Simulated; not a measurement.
C$_{2}$H$_{7}$BFGa, SMILES `FBC[CH2][GaH2]`. Total charge 0; spin multiplicity 1.

Cartesian coordinates in Å:
```
F 2.371 0.921 1.254
B 1.182 0.547 0.826
C 0.913 -0.694 -0.061
C -0.279 -0.441 -0.997
Ga -1.696 0.497 0.036
H 0.251 1.252 1.192
H 0.641 -1.481 0.663
H 1.809 -1.063 -0.573
H -0.664 -1.379 -1.409
H 0.025 0.177 -1.845
H -2.308 1.872 -0.421
H -2.245 -0.208 1.335
```

(1) What are the harmonic wavenumbers in cm⁻¹ at PBE0-D4/def2-TZVP (finite differences of forces, unscaled)? (Estimate.)

(2) Is this a minimum?

(3) Give the ideal-gas thermochemistry at 298.15 K and 1 bar (rigid rotor, harmonic oscillator; point group C1, symmetry number 1).

(4) Rotational constants (cm⁻¹)?

Results:

(1) The program gave: 57, 77, 158, 244, 319, 394, 440, 542, 552, 643, 737, 755, 911, 950, 1023, 1062, 1110, 1152, 1234, 1267, 1407, 1427, 1462, 1940, 1954, 2410, 2987, 3057, 3070, 3110.

(2) Yes, all 30 modes are real.

(3) Zero-point energy 218.0 kJ/mol; H(298) − E = 240.2 kJ/mol; entropy 363.6 J/(mol·K), of which translation 169.6, rotation 116.0, vibration 78.0; G(298) − E = 131.8 kJ/mol. Modes under 100 cm⁻¹ are hindered rotations or soft bends, so the harmonic entropy is rough.

(4) 0.2178, 0.04768, 0.04107.

Wall times of runs on this molecule (12 atoms): PBE0-D4/def2-TZVP relaxation, 45 s; PBE0-D4/def2-TZVP vibrational analysis, 1.7 min. They ran on 4 threads of AMD EPYC 9R45. The hosts were shared, so the times are rough. The program was a development build.
